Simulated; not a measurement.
K II, 18 electrons, occupied as [Ar] (the NIST ground configuration).

Calculated with a radial shooting solver on a logarithmic mesh with Libxc functionals: non-relativistic Kohn-Sham, LDA (Slater exchange, Perdew-Wang correlation), spin-polarised, spherical densities, point nucleus.

Energy parts (hartree):
| part | energy |
|---|---|
| total | -598.03273 |
| kinetic | 597.01957 |
| electron-nucleus | -1416.71397 |
| Hartree | 253.19445 |
| exchange-correlation | -31.53278 |

Orbitals (lengths in bohr, moments of r in powers of bohr):
| orbital | occ. | eigenvalue (hartree) | <r^2> |
|---|---|---|---|
| 1s | 2 | -128.6429 | 0.008973 |
| 2s | 2 | -13.06649 | 0.1816 |
| 2p | 6 | -10.51132 | 0.1536 |
| 3s | 2 | -1.50787 | 1.883 |
| 3p | 6 | -0.91818 | 2.421 |

The highest occupied level is 3p at -24.985 eV. The density falls to 0.001 e/bohr^3 at r = 3.32 bohr. Summed over all electrons, <r^2> = 19.59 bohr^2, which gives a Langevin (diamagnetic) susceptibility term of -15.5 x 10^-6 cm^3/mol. For comparison, the ionisation energy in NIST's Atomic Spectra Database is 31.625 eV (measured). In exact Kohn-Sham theory the highest level is minus the ionisation energy, but local and semilocal functionals leave it too shallow, through self-interaction and a potential that decays too fast; potentials with the right tail come closer. The electron density at the nucleus is 4515 e/bohr^3. Virial ratio -V/T = 2.00170.

Run time: the calculation behind this took 0.13 s on one thread (processor not recorded).
